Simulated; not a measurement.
C₉H₂₄AlN⁺, that is Al(NMe3)Et3 with one electron fewer. The state is a doublet with charge 1. Geometry PBE-D4/def2-SVP, that of the neutral singlet; atoms count from 1.

```xyz
35

Al   -0.352    0.058    0.196
N     1.717   -0.025   -0.323
C     2.511   -0.145    0.919
C     1.959   -1.199   -1.190
C     2.075    1.219   -1.038
H     3.597   -0.222    0.690
H     2.193   -1.049    1.472
H     2.334    0.738    1.560
H     1.689   -2.122   -0.645
H     1.328   -1.129   -2.095
H     3.030   -1.253   -1.493
H     1.479    1.297   -1.966
H     1.843    2.091   -0.398
H     3.159    1.232   -1.294
C    -0.740   -1.844    0.709
C    -2.104   -1.977    1.413
H     0.053   -2.257    1.378
H    -0.729   -2.501   -0.191
H    -2.361   -3.023    1.693
H    -2.144   -1.378    2.349
H    -2.935   -1.610    0.771
C    -1.290    0.704   -1.455
C    -1.201   -0.107   -2.756
H    -1.047    1.774   -1.652
H    -2.358    0.735   -1.129
H    -1.914    0.229   -3.542
H    -0.191   -0.046   -3.222
H    -1.401   -1.187   -2.587
C    -0.362    1.399    1.694
C    -1.761    1.991    1.954
H     0.347    2.237    1.489
H     0.017    0.926    2.631
H    -1.782    2.729    2.787
H    -2.159    2.511    1.056
H    -2.501    1.203    2.212
```

Estimate the Mulliken populations of the heavy atoms from the PBE0/def2-SVP orbitals of the program.


| atom | charge (e) | spin (α − β) |
| --- | --- | --- |
| Al1 | 0.71 | 0.11 |
| N2 | -0.57 | 0.00 |
| C3 | 0.02 | 0.00 |
| C4 | 0.03 | 0.00 |
| C5 | 0.03 | 0.00 |
| C15 | -0.40 | 0.16 |
| C16 | -0.12 | 0.00 |
| C22 | -0.40 | 0.14 |
| C23 | -0.11 | 0.01 |
| C29 | -0.35 | 0.44 |
| C30 | -0.13 | -0.01 |
Mulliken values and Mayer orders depend strongly on the basis.

Where does the spin sit?

Summed by element: Al 0.11, N 0.00, C 0.75, H 0.15, of 1 unpaired in all. Largest on single atoms: C29 0.44, C15 0.16, C22 0.14.

And the Mayer bond orders between bonded heavy atoms (over 0.3)?

Al1–N2 0.44 (2.14 Å); Al1–C15 0.84 (2.01 Å); Al1–C22 0.86 (2.01 Å); Al1–C29 0.66 (2.01 Å); N2–C3 0.91 (1.48 Å); N2–C4 0.91 (1.48 Å); N2–C5 0.91 (1.48 Å); C15–C16 1.07 (1.54 Å); C22–C23 1.07 (1.54 Å); C29–C30 1.10 (1.54 Å).
